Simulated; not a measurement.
Reactions of CH4BClSe (`CB(Cl)[SeH]`).

Calculated with an electronic-structure code (gas phase, PBE0-D4/def2-TZVP geometries, no zero-point term in ΔE). CBS: MP2 limit from def2 TZ/QZ plus the TZ coupled-cluster correction, frozen cores. This one scheme is used for every species. DFT in def2-TZVPP. B3LYP here is the variant with VWN-RPA as its local correlation; programs differ in this. Open shells (•) are unrestricted, without spin–orbit coupling. Elements past krypton have def2 core potentials. For Br, Ge, Se, Te outer-core shells are correlated without core-valence functions, which leaves a few kJ/mol of doubt a bond. Scalar relativity is left out up to krypton. Each species was taken in one conformer, which may not be the lowest.

| reaction | B3LYP-D4 (kJ/mol) | CCSD/CBS(def2) (kJ/mol) |
| --- | --- | --- |
| `CB(Cl)[SeH]` + `[CH3][GeH2][SH]` → `C[S][GeH2][CH3]` + `ClB[SeH]` | 63 | 65 |
| `CB(Cl)[SeH]` + `[SiH3][TeH]` → `[SeH][SiH2][TeH]` + `CBCl` | 9 | 8 |
| `CB(Cl)[SeH]` + `CBr` → `CB(Cl)CBr` + H₂Se | 61 | 62 |
| `CB(Cl)[SeH]` + `N=CBr` → `C/N=C\Br` + `ClB[SeH]` | 48 | 55 |
| `CB(Cl)[SeH]` + H–F → `CB(F)[SeH]` + HCl | -51 | -45 |
| `CB(Cl)[SeH]` + `CCO` → `CCOB(C)Cl` + H₂Se | -82 | -76 |
| `CB(Cl)[SeH]` + `B1[SiH2]S1` → `[SeH][SiH]1BS1` + `CBCl` | 4 | 6 |
| `CB(Cl)[SeH]` + H₂Se → `CB([SeH])[SeH]` + HCl | 20 | 15 |
| `CB(Cl)[SeH]` → `C[B]Cl`• + `[SeH]`• | 395 | 407 |
| `CB(Cl)[SeH]` + `OCF` → `OC(F)[SeH]` + `CBCl` | 113 | 120 |

(1) Give the CCSD(T)/CBS values in the same order. (An estimate is asked.)

Largest T1 diagnostic: 0.017, for `B1[SiH2]S1`.

Results:

(1) The program gave: 64, 10, 63, 53, -41, -74, 7, 13, 420, 120 kJ/mol.

Wall times of runs on species here (2 to 14 atoms): PBE0-D4/def2-TZVPP single point (24 runs), 0.15 to 12 s each on 2 to 4 threads, plus one NVIDIA H100 GPU for one of the runs; PBE0-D4/def2-TZVP vibrational analysis (21 runs), 1.2 s to 5.5 min each on 2 to 4 threads. They ran on various AMD EPYC, Arm Neoverse and Intel Xeon processors (where recorded). Some hosts and some GPUs were shared with other jobs. The program was a development build.
